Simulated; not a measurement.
Tb0.5+, configuration [Xe] 4f9.5 6s1 (fractional occupations, a model configuration).

All-electron calculation, Dirac Kohn-Sham, BLYP, spin-unpolarised, spherical densities, point nucleus; open shells are shared between the two j in proportion to 2j + 1. Program: a radial shooting solver on a logarithmic mesh with Libxc functionals.

Energy parts (hartree):
part                       energy
total                 -11719.5904
kinetic                12819.7580
electron-nucleus      -28852.2924
Hartree                 4571.1126
exchange-correlation    -258.1686

Orbitals (lengths in bohr, moments of r in powers of bohr):
| orbital | occ. | eigenvalue (hartree) | <r^2> | <r> | <r^4> | <1/r> |
|---|---|---|---|---|---|---|
| 1s1/2 | 2 | -1904.046 | 0.0006314 | 0.02150 | 1.063e-06 | 73.13 |
| 2s1/2 | 2 | -315.4484 | 0.009826 | 0.09095 | 0.0001674 | 17.48 |
| 2p1/2 | 2 | -299.7663 | 0.007123 | 0.07588 | 0.0001033 | 17.46 |
| 2p3/2 | 4 | -272.3175 | 0.008353 | 0.08283 | 0.0001370 | 15.35 |
| 3s1/2 | 2 | -69.93040 | 0.06538 | 0.2389 | 0.006466 | 6.378 |
| 3p1/2 | 2 | -63.11476 | 0.06080 | 0.2286 | 0.005859 | 6.293 |
| 3p3/2 | 4 | -57.44876 | 0.06781 | 0.2418 | 0.007234 | 5.760 |
| 3d3/2 | 4 | -45.71096 | 0.05393 | 0.2141 | 0.005195 | 5.640 |
| 3d5/2 | 6 | -44.47462 | 0.05589 | 0.2182 | 0.005545 | 5.508 |
| 4s1/2 | 2 | -13.82298 | 0.3313 | 0.5415 | 0.1600 | 2.664 |
| 4p1/2 | 2 | -11.15441 | 0.3482 | 0.5529 | 0.1818 | 2.556 |
| 4p3/2 | 4 | -9.89298 | 0.3872 | 0.5832 | 0.2250 | 2.373 |
| 4d3/2 | 4 | -5.50154 | 0.4443 | 0.6183 | 0.3234 | 2.152 |
| 4d5/2 | 6 | -5.27403 | 0.4599 | 0.6292 | 0.3469 | 2.106 |
| 4f5/2 | 4.07143 | -0.11978 | 1.328 | 0.9477 | 9.328 | 1.484 |
| 4f7/2 | 5.42857 | -0.09210 | 1.489 | 0.9851 | 13.99 | 1.453 |
| 5s1/2 | 2 | -1.75901 | 2.014 | 1.336 | 6.119 | 0.9973 |
| 5p1/2 | 2 | -1.05139 | 2.639 | 1.520 | 11.14 | 0.8677 |
| 5p3/2 | 4 | -0.89531 | 3.045 | 1.631 | 14.97 | 0.8004 |
| 6s1/2 | 1 | -0.20339 | 18.87 | 4.077 | 558.8 | 0.3076 |

The highest occupied level is 4f7/2 at -2.506 eV. Summed over all electrons, <r^2> = 62.43 bohr^2, which gives a Langevin (diamagnetic) susceptibility term of -49.4 x 10^-6 cm^3/mol. The density falls to 0.001 e/bohr^3 at r = 4.61 bohr.

Cost: the run behind this took 0.36 s on one thread (processor not recorded).
